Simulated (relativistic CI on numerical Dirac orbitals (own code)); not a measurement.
# Energy levels of U84+

These numbers are calculated, not measured: Dirac-Coulomb-Breit CI, separate exchange-only KLI orbitals for each configuration, a model potential for QED, unscaled Slater integrals (own radial code, finite nucleus).

Configuration list (outside the closed core 1s2): 2s2 2p4, 2s 2p5, 2p6, 2s2 2p3 3s, 2s2 2p3 3p, 2p5 3s, 2s2 2p3 3d, 2p5 3p, 2p5 3d, 2s 2p4 3s, 2s 2p4 3p, 2s 2p4 3d, 2s2 2p3 4s, 2s2 2p3 4p, 2s2 2p3 4d, 2s2 2p3 4f, 2s2 2p2 3s2, 2s2 2p2 3s 3p, 2s2 2p3 5s, 2s2 2p2 3s 3d, 2s2 2p3 5p, 2s2 2p2 3p2, 2s2 2p3 5d, 2s2 2p3 5f, 2s2 2p3 5g, 2s 2p4 4s, 2s2 2p2 3p 3d, 2s 2p4 4p, 2s 2p3 3s2, 2s 2p4 4d, 2s2 2p2 3d2, 2s 2p4 4f, 2s 2p3 3s 3p, 2s 2p3 3s 3d, 2s 2p3 3p2, 2s 2p3 3p 3d. Levels of other configurations are missing.

| No. | Configuration | Term | J | E (Ry) | % | Landé g |
| --- | --- | --- | --- | --- | --- | --- |
| 41 | 2s 2p4(1S)<2S> 3s | 3S | 1 | 1314.07 | 66 | 1.951 |
| 42 | 2s 2p4(3P)<2P> 3s | 1P | 1 | 1314.88 | 35 | 0.945 |
| 43 | 2s 2p4(3P)<2P> 3s | 3P | 2 | 1315.72 | 58 | 1.334 |
| 44 | 2s 2p4(3P)<4P> 3p | 3D° | 3 | 1316.41 | 41 | 1.282 |
| 45 | 2s 2p4(3P)<4P> 3p | 5P° | 2 | 1316.50 | 29 | 1.543 |
| 46 | 2s 2p4(1S)<2S> 3s | 1S | 0 | 1318.10 | 66 |  |
| 47 | 2s 2p4(1S)<2S> 3p | 3P° | 1 | 1327.21 | 50 | 1.286 |
| 48 | 2s 2p4(3P)<2P> 3p | 3P° | 1 | 1327.36 | 33 | 1.279 |
| 49 | 2s 2p4(1S)<2S> 3p | 3P° | 0 | 1327.38 | 77 |  |
| 50 | 2s 2p4(3P)<2P> 3p | 3D° | 2 | 1327.44 | 30 | 1.020 |
| 51 | 2p3(4S°) 3p | 5P | 3 | 1362.26 | 55 | 1.360 |
| 52 | 2p3(4S°) 3p | 3P | 0 | 1362.35 | 100 |  |
| 53 | 2p3(4S°) 3p | 3P | 2 | 1362.50 | 40 | 1.404 |
| 54 | 2p3(2D°) 3p | 1P | 1 | 1363.53 | 53 | 0.929 |
| 55 | 2p3(2D°) 3p | 3F | 4 | 1363.75 | 100 | 1.202 |
| 56 | 2p3(2D°) 3p | 3D | 3 | 1363.84 | 71 | 1.190 |
| 57 | 2p3(2D°) 3p | 3P | 1 | 1367.85 | 79 | 1.442 |
| 58 | 2p3(2D°) 3p | 1D | 2 | 1368.65 | 51 | 1.114 |
| 59 | 2p3(2P°) 3p | 3P | 1 | 1371.01 | 52 | 1.487 |
| 60 | 2p3(2P°) 3p | 3D | 2 | 1371.05 | 42 | 1.122 |
| 61 | 2p3(4S°) 3d | 5D° | 1 | 1374.64 | 48 | 1.032 |
| 62 | 2p3(2D°) 3d | 3F° | 2 | 1374.69 | 41 | 1.030 |
| 63 | 2p3(4S°) 3d | 5D° | 0 | 1374.86 | 55 |  |
| 64 | 2p3(2D°) 3d | 3G° | 3 | 1375.01 | 43 | 1.042 |
| 65 | 2p3(2D°) 3d | 3G° | 4 | 1375.84 | 50 | 1.004 |
| 66 | 2p3(2D°) 3d | 3F° | 3 | 1377.32 | 39 | 1.102 |
| 67 | 2p3(2D°) 3d | 3D° | 2 | 1377.67 | 41 | 1.174 |
| 68 | 2p3(2D°) 3d | 3P° | 1 | 1378.21 | 47 | 1.421 |
| 69 | 2p3(2P°) 3d | 3F° | 2 | 1381.86 | 72 | 0.747 |
| 70 | 2p3(2P°) 3d | 3D° | 1 | 1383.84 | 49 | 0.843 |
| 71 | 2p3(4S°) 3d | 5D° | 4 | 1392.95 | 54 | 1.277 |
| 72 | 2p3(2D°) 3d | 3D° | 3 | 1393.25 | 50 | 1.294 |
| 73 | 2p3(2D°) 3d | 3F° | 4 | 1394.68 | 73 | 1.149 |
| 74 | 2p3(2D°) 3d | 3G° | 5 | 1394.77 | 100 | 1.158 |
| 75 | 2p3(4S°) 3d | 3D° | 1 | 1395.19 | 53 | 0.846 |
| 76 | 2p3(2D°) 3d | 1S° | 0 | 1395.97 | 57 |  |
| 77 | 2p3(4S°) 3d | 3D° | 2 | 1396.97 | 64 | 1.210 |
| 78 | 2p3(2D°) 3d | 3S° | 1 | 1397.84 | 41 | 1.352 |
| 79 | 2p3(2D°) 3d | 1F° | 3 | 1398.16 | 47 | 1.109 |
| 80 | 2p3(2D°) 3d | 1D° | 2 | 1398.40 | 52 | 1.126 |
| 81 | 2s 2p4(3P)<4P> 3p | 5D° | 4 | 1399.87 | 66 | 1.370 |
| 82 | 2s 2p4(3P)<4P> 3p | 3D° | 3 | 1400.18 | 47 | 1.369 |
| 83 | 2s 2p4(3P)<4P> 3p | 3S° | 1 | 1401.21 | 35 | 1.529 |
| 84 | 2p3(2P°) 3d | 3P° | 2 | 1401.62 | 47 | 1.277 |
| 85 | 2p3(2P°) 3d | 3F° | 3 | 1401.93 | 44 | 1.078 |
| 86 | 2s 2p4(3P)<4P> 3p | 3P° | 2 | 1404.26 | 43 | 1.355 |
| 87 | 2p3(2P°) 4s | 3P° | 2 | 1408.44 | 42 | 1.431 |
| 88 | 2p3(2P°) 4s | 1P° | 1 | 1408.98 | 32 | 1.108 |
| 89 | 2s 2p4(1D)<2D> 3p | 3P° | 0 | 1410.87 | 62 |  |
| 90 | 2s 2p4(3P)<2P> 3p | 3D° | 3 | 1411.10 | 57 | 1.227 |
| 91 | 2s 2p4(1S)<2S> 3p | 3P° | 2 | 1411.81 | 53 | 1.438 |
| 92 | 2s 2p4(3P)<4P> 3d | 5D | 2 | 1412.00 | 30 | 1.361 |
| 93 | 2s 2p4(3P)<4P> 3d | 5D | 3 | 1412.13 | 28 | 1.243 |
| 94 | 2s 2p4(1S)<2S> 3p | 1P° | 1 | 1412.16 | 42 | 1.151 |
| 95 | 2s 2p4(3P)<4P> 3d | 3F | 4 | 1412.16 | 42 | 1.178 |
| 96 | 2s 2p4(3P)<4P> 3d | 5P | 1 | 1412.24 | 46 | 1.845 |
| 97 | 2s 2p4(3P)<2P> 3p | 3P° | 2 | 1412.72 | 53 | 1.325 |
| 98 | 2p3(2P°) 4p | 3D | 2 | 1414.03 | 25 | 1.126 |
| 99 | 2p3(2P°) 4p | 3P | 1 | 1414.16 | 31 | 1.446 |
| 100 | 2s 2p4(3P)<2P> 3p | 1P° | 1 | 1415.89 | 35 | 1.172 |
| 101 | 2s 2p4(1S)<2S> 3d | 3D | 1 | 1422.15 | 76 | 0.658 |
| 102 | 2s 2p4(1S)<2S> 3d | 3D | 2 | 1422.79 | 42 | 1.013 |
| 103 | 2s 2p4(3P)<2P> 3d | 3F | 3 | 1422.84 | 31 | 0.965 |
| 104 | 2s 2p4(3P)<2P> 3d | 3P | 0 | 1423.43 | 78 |  |
| 105 | 2s 2p4(1S)<2S> 3d | 3D | 2 | 1423.70 | 35 | 1.042 |
| 106 | 2s 2p4(1S)<2S> 3d | 3D | 1 | 1424.00 | 41 | 0.800 |
| 107 | 2s 2p4(3P)<4P> 3d | 5F | 5 | 1429.95 | 68 | 1.294 |
| 108 | 2s 2p4(1D)<2D> 3d | 3F | 4 | 1430.42 | 48 | 1.294 |
| 109 | 2s 2p4(3P)<4P> 3d | 3P | 0 | 1433.21 | 71 |  |
| 110 | 2s 2p4(3P)<4P> 3d | 3D | 3 | 1433.79 | 43 | 1.258 |

Energies count from the lowest computed level; ° marks odd parity. Percentages are summed over parent terms; the parents shown are those of the largest component, closed shells are left out there, and <> holds an intermediate term.

The mean weight of the leading LS term, summed over parents, in these 70 levels is 51 %, and that of the leading jj configuration (from the same eigenvectors) 98 %, so the LS labels are nominal.

At this charge energies of transitions that change n are usually good to better than 1 %, and those within a shell (Δn = 0) to a few per cent.

LS names give the leading component of a level, which can be under half, so a name can repeat, a term be missing and a line seem to break the LS rules.

The calculation behind this took 4.6 s on one thread (processor not recorded).
